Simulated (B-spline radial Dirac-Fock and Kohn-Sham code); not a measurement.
**Compton profile of Rf³⁺**

System: Rf³⁺, 1s2 2s2 2p6 3s2 3p6 3d10 4s2 4p6 4d10 4f14 5s2 5p6 5d10 5f14 6s2 6p6 7s1 (predicted ground configuration).

The computed values come from a B-spline atomic structure program: the impulse approximation on Dirac-Fock orbitals of the configuration average with a finite nucleus. pz is in atomic units of momentum; subshell profiles are per electron, for a selection of subshells; open shells are spread over both j values by their weights.

| pz | J total | J 3d3/2 | J 4d5/2 | J 6p1/2 | J 7s1/2 |
| --- | --- | --- | --- | --- | --- |
| 0 | 10.15 | 0.0208 | 0.0501 | 0.289 | 1.07 |
| 0.1 | 10.08 | 0.0208 | 0.0501 | 0.289 | 1.02 |
| 0.2 | 9.906 | 0.0208 | 0.0501 | 0.288 | 0.867 |
| 0.3 | 9.655 | 0.0208 | 0.0501 | 0.288 | 0.666 |
| 0.4 | 9.377 | 0.0208 | 0.0501 | 0.286 | 0.464 |
| 0.5 | 9.107 | 0.0208 | 0.0501 | 0.283 | 0.297 |
| 0.6 | 8.860 | 0.0208 | 0.0501 | 0.278 | 0.182 |
| 0.8 | 8.420 | 0.0208 | 0.0501 | 0.260 | 0.0874 |
| 1 | 7.986 | 0.0208 | 0.0501 | 0.233 | 0.0775 |
| 1.2 | 7.530 | 0.0208 | 0.0501 | 0.197 | 0.0732 |
| 1.4 | 7.081 | 0.0208 | 0.0501 | 0.158 | 0.0574 |
| 1.6 | 6.676 | 0.0208 | 0.0501 | 0.121 | 0.0379 |
| 1.8 | 6.328 | 0.0208 | 0.0501 | 0.0885 | 0.0224 |
| 2 | 6.032 | 0.0208 | 0.0501 | 0.0625 | 0.0129 |
| 2.5 | 5.412 | 0.0208 | 0.0500 | 0.0264 | 0.00612 |
| 3 | 4.820 | 0.0208 | 0.0498 | 0.0169 | 0.00589 |
| 4 | 3.644 | 0.0207 | 0.0487 | 0.0154 | 0.00316 |
| 5 | 2.753 | 0.0207 | 0.0463 | 0.00979 | 0.00107 |
| 7 | 1.880 | 0.0206 | 0.0367 | 0.00222 | 0.000666 |
| 10 | 1.260 | 0.0200 | 0.0179 | 0.00162 | 0.000198 |
| 15 | 0.6558 | 0.0171 | 0.00339 | 0.000279 | 8.47e-05 |
| 20 | 0.3805 | 0.0125 | 0.00222 | 0.000193 | 3.05e-05 |
| 30 | 0.1574 | 0.00478 | 0.00138 | 5.25e-05 | 8.43e-06 |
| 40 | 0.07779 | 0.00154 | 0.000468 | 1.23e-05 | 5.02e-06 |
| 60 | 0.02627 | 0.000173 | 4.58e-05 | 9.45e-06 | < 1e-6 |
| 100 | 0.006679 | 5.61e-06 | 1.06e-06 | 2.20e-06 | < 1e-6 |

J(0) = 10.15. The 6p3/2 subshell gives the largest part, 14 %.

Mean momentum ⟨p⟩ by subshell (a.u.): 1s1/2 145, 2s1/2 51.2, 2p1/2 65.6, 2p3/2 47.8, 3s1/2 24.6, 3p1/2 29.2, 3p3/2 23.9, 3d3/2 28.7, 3d5/2 27.3, 4s1/2 13.2, 4p1/2 14.9, 4p3/2 12.8, 4d3/2 14.5, 4d5/2 13.9, 4f5/2 15.5, 4f7/2 15.2, 5s1/2 6.94, 5p1/2 7.51, 5p3/2 6.46, 5d3/2 6.70, 5d5/2 6.41, 5f5/2 5.62, 5f7/2 5.45, 6s1/2 2.98, 6p1/2 3.06, 6p3/2 2.44, 7s1/2 1.07.
